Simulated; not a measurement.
Saddle point of C2H10BN, closed shell (C₂H₇B ([BH2][CH2][CH3]) + NH₃ → BNH₄ ([BH2][NH2]) + C₂H₆ (CC); bonds formed: C2–H6; dative contacts that become bonds: B1–N7; bonds broken: B1–C2, H6–N7), PBE0-D4/def2-TZVP structure:

B1  (0.211, 1.207, -0.109)
C2  (0.608, -0.441, 0.555)
C3  (-0.560, -1.346, 0.917)
H4  (1.232, 1.838, -0.051)
H5  (-0.715, 1.562, 0.570)
H6  (0.283, -0.045, -0.716)
N7  (-0.176, 0.850, -1.596)
H8  (1.026, 0.041, 1.441)
H9  (1.446, -1.013, 0.133)
H10  (-0.258, -2.159, 1.581)
H11  (-1.345, -0.775, 1.418)
H12  (-1.005, -1.804, 0.028)
H13  (-1.152, 0.858, -1.842)
H14  (0.405, 1.226, -2.328)
(Å)

Energies are electronic, without zero-point energy. Barriers and step energies count from the start structure reached by relaxing down the imaginary mode; all methods use the PBE0-D4 structures, on which another method's saddle can fall below an end. Computed with an electronic-structure code (basis: def2-TZVPP, with def2-QZVPP for the basis limit); correlated methods freeze the cores. B3LYP uses VWN-RPA correlation. Extrapolation: Hartree–Fock as exp(−7.88 √X), correlation as X^−2.97.

```tsv
method	barrier (eV)	step energy (eV)
SPW92	1.480	-0.016
PBE-D4	1.612	-0.345
BLYP-D4	1.742	-0.577
r2SCAN-D4	1.722	-0.393
B97M-V	1.882	-0.446
PBE0-D4	?	-0.324
B3LYP-D4	1.841	-0.548
r2SCAN0-D4	1.817	-0.368
BHLYP-D4	?	-0.552
CAM-B3LYP-D4	1.870	-0.511
wB97X-V	1.862	-0.429
wB97M-V	1.850	-0.434
B2PLYP	1.868	-0.550
PBE-QIDH	1.857	-0.326
RPA on PBE	1.918	-0.470
HF	?	-0.874
MP2	1.848	-0.377
CCSD	2.001	-0.467
CCSD(T)	1.926	-0.419
```

(1) Fill in the withheld barriers. (Judge from chemistry; the value comes from the calculation.)

T1 diagnostic: at most 0.011.

Results:

(1) Computed: PBE0-D4 1.753; HF 2.331; BHLYP-D4 2.016 eV. Each is the energy of the saddle less that of the start structure, by the same method.

For comparison, the barrier by CCSD(T) at an estimated basis limit (MP2 extrapolated from triple and quadruple zeta, plus CCSD(T) − MP2 in triple zeta) is 1.893 eV.

The step is the kind of exchange with an N–H group that builds nitride films in atomic layer and chemical vapour deposition.

Labels in which every atom is bracketed show which atoms are joined, not bond orders.

For scale, one of the runs: CCSD(T)/def2-TZVPP, 264 basis functions, launched by `dft run in.yaml --threads 4 --pin off --events-out ev --progress --plain --max-ram 9574MiB`. Time: 6.4 min of wall clock on 4 CPU threads of an AMD EPYC; the host was shared. Peak host memory: 6.8 GiB.
